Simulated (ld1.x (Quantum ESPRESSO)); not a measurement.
**Building the RRKJ potential for zinc (PBE, scalar-relativistic).**

```
Element                 : zinc
Generator               : ld1.x (Quantum ESPRESSO) 7.5
Type                    : norm-conserving RRKJ (Kleinman–Bylander form)
Functional              : PBE
Relativity              : scalar-relativistic
Frozen core             : [Ne] 3s2
Valence charge          : 18
Reference configuration : 3p6 3d10 4s1 4p0 (charge +1)
Partial waves           : 4s (bound): rc 1.90 bohr; 3d (bound): rc 1.00 bohr; 4f channel at -0.2 Ry: rc 1.90 bohr; 3p (bound): rc 0.60 bohr
Local potential         : the p channel
Core correction         : a·sin(br)/r model core inside 0.35 bohr
rho0                    : 0.02
```

All-electron outer shells of the reference configuration (PBE, scalar-relativistic, ld1.x):

```json
{"shell": "3s", "level (eV)": "-138.90", "outermost node (bohr)": "0.28", "outermost maximum (bohr)": "0.59"}
{"shell": "3p", "level (eV)": "-93.08", "outermost node (bohr)": "0.25", "outermost maximum (bohr)": "0.59"}
{"shell": "3d", "level (eV)": "-19.76", "outermost node (bohr)": "–", "outermost maximum (bohr)": "0.57"}
{"shell": "4s", "level (eV)": "-14.00", "outermost node (bohr)": "0.84", "outermost maximum (bohr)": "1.99"}
{"shell": "4p", "level (eV)": "-7.78", "outermost node (bohr)": "0.91", "outermost maximum (bohr)": "2.55"}
```

What the tests gave:

- Cutoffs needed: 230 Ry and over 300 Ry (the cutoffs (Ry, on a coarse ladder) from which the occupation-weighted sum of valence levels, in a spherical-Bessel basis at the reference potential, stays within 10 and 1 mRy of its value at 400 Ry)
- Ghost test: ghost state, extra bound levels that the all-electron valence spectrum of the same l lacks: s at -96.9 eV; a true bound ghost makes a file unfit for plane-wave use (spherical-Bessel basis up to 400 Ry, 20 bohr box)
- Largest excitation error: -184 meV (all-electron minus pseudo) for 3p5 3d10 4s2 4p0, out of 7 test configurations

Generation and tests took about 1.8 s on one core of a shared server CPU.
